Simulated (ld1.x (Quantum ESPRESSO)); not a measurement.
# Scattering properties, TM potential for osmium

```json
{
 "Element": "Os (Z = 76)",
 "Generator": "ld1.x (Quantum ESPRESSO) 7.5",
 "Type": "norm-conserving Troullier–Martins (Kleinman–Bylander form)",
 "Functional": "PBEsol",
 "Relativity": "scalar-relativistic",
 "Frozen core": "[Kr] 4d10 4f14",
 "Valence charge": "16",
 "Reference configuration": "5s2 5p6 5d6 6s2 6p0",
 "Partial waves": "5s (bound): rc 1.00 bohr; 5d (bound): rc 1.90 bohr; 5p (bound): rc 1.25 bohr",
 "Local potential": "the p channel",
 "Core correction": "none"
}
```

Occupied shells without a wave of their own: 6s. They enter only through the test configuration that unscreens the potential.

The phase is arctan(r·u′/u) with u = r·R(r), unwrapped; energies in Ry, scanned from -9 to 5 Ry. A pole is an energy at which the radial function vanishes at the test radius. The pseudo phase is shifted by a multiple of π to meet the all-electron one at the reference energy, and phase errors are pseudo minus all-electron; the curves can meet again beyond the range given. Levels narrower than the energy grid can be missing from the lists of poles.

```json
{"channel": "s", "radius (bohr)": "2.04", "reference energy (Ry)": "-6.73", "poles, all-electron": "-6.57", "poles, pseudo": "-6.57, 4.62", "unbroken range about the reference energy with phases within 0.05 rad": "below -0.8", "phase error 1 Ry above the reference energy (rad)": "-0.000"}
{"channel": "p", "radius (bohr)": "2.04", "reference energy (Ry)": "-3.74", "poles, all-electron": "-3.30", "poles, pseudo": "-3.30", "unbroken range about the reference energy with phases within 0.05 rad": "below 1.8", "phase error 1 Ry above the reference energy (rad)": "-0.000"}
{"channel": "d", "radius (bohr)": "2.04", "reference energy (Ry)": "-0.46", "poles, all-electron": "1.05", "poles, pseudo": "1.05", "unbroken range about the reference energy with phases within 0.05 rad": "the whole range", "phase error 1 Ry above the reference energy (rad)": "-0.000"}
```

The potential misses its own reference levels by up to 0.4 eV.

Phases in the d channel:

```json
{"E (Ry)": "-9.00", "all-electron": "1.402", "pseudo": "1.401"}
{"E (Ry)": "-8.52", "all-electron": "1.396", "pseudo": "1.396"}
{"E (Ry)": "-8.04", "all-electron": "1.391", "pseudo": "1.391"}
{"E (Ry)": "-7.56", "all-electron": "1.384", "pseudo": "1.384"}
{"E (Ry)": "-7.08", "all-electron": "1.377", "pseudo": "1.377"}
{"E (Ry)": "-6.60", "all-electron": "1.369", "pseudo": "1.369"}
{"E (Ry)": "-6.12", "all-electron": "1.360", "pseudo": "1.360"}
{"E (Ry)": "-5.64", "all-electron": "1.349", "pseudo": "1.349"}
{"E (Ry)": "-5.16", "all-electron": "1.337", "pseudo": "1.337"}
{"E (Ry)": "-4.68", "all-electron": "1.322", "pseudo": "1.321"}
{"E (Ry)": "-4.20", "all-electron": "1.303", "pseudo": "1.303"}
{"E (Ry)": "-3.72", "all-electron": "1.280", "pseudo": "1.279"}
{"E (Ry)": "-3.24", "all-electron": "1.248", "pseudo": "1.248"}
{"E (Ry)": "-2.76", "all-electron": "1.204", "pseudo": "1.203"}
{"E (Ry)": "-2.28", "all-electron": "1.135", "pseudo": "1.135"}
{"E (Ry)": "-1.80", "all-electron": "1.012", "pseudo": "1.012"}
{"E (Ry)": "-1.32", "all-electron": "0.737", "pseudo": "0.737"}
{"E (Ry)": "-0.84", "all-electron": "-0.036", "pseudo": "-0.036"}
{"E (Ry)": "-0.36", "all-electron": "-0.977", "pseudo": "-0.977"}
{"E (Ry)": "0.12", "all-electron": "-1.337", "pseudo": "-1.337"}
{"E (Ry)": "0.60", "all-electron": "-1.489", "pseudo": "-1.489"}
{"E (Ry)": "1.08", "all-electron": "-1.575", "pseudo": "-1.575"}
{"E (Ry)": "1.56", "all-electron": "-1.635", "pseudo": "-1.635"}
{"E (Ry)": "2.04", "all-electron": "-1.683", "pseudo": "-1.684"}
{"E (Ry)": "2.52", "all-electron": "-1.726", "pseudo": "-1.728"}
{"E (Ry)": "3.00", "all-electron": "-1.771", "pseudo": "-1.773"}
{"E (Ry)": "3.48", "all-electron": "-1.821", "pseudo": "-1.825"}
{"E (Ry)": "3.96", "all-electron": "-1.884", "pseudo": "-1.889"}
{"E (Ry)": "4.44", "all-electron": "-1.968", "pseudo": "-1.977"}
{"E (Ry)": "4.92", "all-electron": "-2.096", "pseudo": "-2.112"}
```

Timing: the calculation behind this took 3.7 s on one thread (processor not recorded).
